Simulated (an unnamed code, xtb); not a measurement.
PBE against PBE0 for CH4Cl2Si, multiplicity 1. Each level is taken at its own relaxed geometries (xtb for GFN2-xTB; the unnamed code for the rest; where no basis is named, def2-TZVP; correlated levels with the program's default frozen cores; DFT functionals carry a dispersion term only where D3 is named).

The structure compared is the lowest at PBE0 among those that both levels reach and that pass the checks made (modes over 15 cm⁻¹, clear bonding, no singlet with degenerate open orbitals and, where defined, T1 under 0.022 for singlets or 0.03 for open shells and <S²> within 0.1 of the pure value). Its geometry at PBE0:

```xyz
8

C     -1.0322    -0.0294    -0.0128
Cl     1.6257    -1.1765    -1.3607
Cl     1.5221     1.8866    -0.0496
Si     0.8105    -0.0275     0.1283
H     -1.4702     0.5836     0.7786
H     -1.4150    -1.0486     0.0799
H     -1.3430     0.3735    -0.9786
H      1.3022    -0.5616     1.4149
```
Charge 0, spin multiplicity 1.

```
quantity                                               GFN2-xTB  PBE   PBE0    MP2
-----------------------------------------------------  --------  ---  -----  -----
ClC[SiH2]Cl (C1) above C[SiH](Cl)Cl (Cs) (kcal/mol)        30.4  ___   44.3   45.8
[SiH3]C(Cl)Cl (Cs) above C[SiH](Cl)Cl (Cs) (kcal/mol)      60.1  ___   84.6   86.5
mean Cl–Si bond (Å)                                       2.021  ___  2.050  2.048
mean C–H bond (Å)                                         1.087  ___  1.092  1.092
mean C–Si bond (Å)                                        1.897  ___  1.848  1.848
mean Si–H bond (Å)                                        1.457  ___  1.477  1.469
highest mode (cm⁻¹)                                        3049  ___   3150   3175
harmonic zero-point energy (kcal/mol)                     30.00  ___  30.80  31.23
```

Problem. Estimate the withheld PBE values from the levels shown.

Solution. 
- ClC[SiH2]Cl (C1) above C[SiH](Cl)Cl (Cs) (kcal/mol), PBE: 43.2
- [SiH3]C(Cl)Cl (Cs) above C[SiH](Cl)Cl (Cs) (kcal/mol), PBE: 81.5
- mean Cl–Si bond (Å), PBE: 2.066
- mean C–H bond (Å), PBE: 1.099
- mean C–Si bond (Å), PBE: 1.860
- mean Si–H bond (Å), PBE: 1.488
- highest mode (cm⁻¹), PBE: 3070
- harmonic zero-point energy (kcal/mol), PBE: 29.89

PBE − PBE0: ClC[SiH2]Cl (C1) above C[SiH](Cl)Cl (Cs) (kcal/mol) -1.1; [SiH3]C(Cl)Cl (Cs) above C[SiH](Cl)Cl (Cs) (kcal/mol) -3.2; mean Cl–Si bond (Å) +0.016; mean C–H bond (Å) +0.007; mean C–Si bond (Å) +0.012; mean Si–H bond (Å) +0.010; highest mode (cm⁻¹) -80; harmonic zero-point energy (kcal/mol) -0.91.

Energy differences are electronic, without zero-point terms. The ab initio and DFT runs are restricted. MP2 started from a stationary point reached with PBE0/def2-TZVP. Only some starts were tried; other isomers or loose complexes may lie lower. Modes are matched by rank, not by symmetry. 

PBE0 is itself an approximate functional, so these are differences between two approximations. Differences are taken before rounding.
Bonds are judged by distance (1.2 times the sum of covalent radii, 1.32 for bridging hydrogen, 1.5 where pieces are held stiffly; atoms across a flat four-ring of two O, N, S or halogen bridges, and doubly bridged s-block atoms, are not joined).
